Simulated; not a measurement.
Species: AlCl, net charge 0, triplet state. 
Geometry from a B3LYP-D3(BJ)/def2-TZVP optimisation:
```xyz
2

Al     0.0000     0.0000    -1.2044
Cl     0.0000     0.0000     0.9210
```
Charge 0, spin multiplicity 3.

Quantity: vertical singlet-triplet gap (E(singlet) - E(triplet); the singlet is one closed-shell determinant, which may describe it poorly; each state is the SCF solution reached for its spin), in eV. Conventions: valence correlation only, UHF/UKS for unpaired electrons, spin-orbit terms neglected. Non-relativistic. CBS marks a two-point X^-3 extrapolation of the correlation energy; Hartree-Fock from the larger set.

CCSD(T)/CBS(aug-cc-pV(T+d)Z,aug-cc-pV(Q+d)Z) gives -2.97 eV.

Task: Another calculation gave -3.00 eV. Which level was it?
A) wB97M-V/def2-TZVPD
B) r2SCAN/def2-TZVPD
C) B2PLYP/def2-TZVPD
D) PBE/def2-TZVPD

Result: C, B2PLYP/def2-TZVPD. The others give -2.85 (PBE), -3.32 (wB97M-V), -2.60 (r2SCAN) eV.
